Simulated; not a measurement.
Values are calculated unless marked as measured or tabulated.
Species: the krypton ion Kr4+. Configuration: [Ar] 3d10 4s2 4p1.5 4f0.5 (fractional occupations, a model configuration).

Level of theory: non-relativistic Kohn-Sham, TASK exchange with Perdew-Wang LDA correlation, spin-polarised, spherical densities, point nucleus; open shells are filled with parallel spins first; meta-GGA in the generalised Kohn-Sham scheme (a radial shooting solver on a logarithmic mesh with Libxc functionals).

Energy parts (hartree):
| part | energy |
|---|---|
| total | -2747.56915 |
| kinetic | 2745.38851 |
| electron-nucleus | -6498.41481 |
| Hartree | 1098.25367 |
| exchange-correlation | -92.79652 |

Orbitals (lengths in bohr, moments of r in powers of bohr; r(90%) holds 90 % of the orbital's charge):
orbital  occ.  eigenvalue (hartree)  r(90%)
1s up       1             -514.4336  0.0757
1s down     1             -514.4246  0.0757
2s up       1             -69.29659   0.290
2s down     1             -69.29262   0.290
2p up       3             -62.87374   0.264
2p down     3             -62.86535   0.264
3s up       1             -11.87377   0.804
3s down     1             -11.86793   0.804
3p up       3              -9.56358   0.829
3p down     3              -9.55541   0.828
3d up       5              -5.39923   0.895
3d down     5              -5.38532   0.889
4s up       1              -2.84623    2.09
4s down     1              -2.70250    2.09
4p up     1.5              -2.23288    2.29
4f up     0.5              -0.59967    5.43

The highest occupied level is 4f up at -16.318 eV. Summed over all electrons, <r^2> = 23.15 bohr^2, which gives a Langevin (diamagnetic) susceptibility term of -18.3 x 10^-6 cm^3/mol.

Empty levels of this run are not shown, since the potential may be unsettled where no density lies.

Cost: the calculation behind this took 0.18 s of wall time on one thread (processor not recorded).
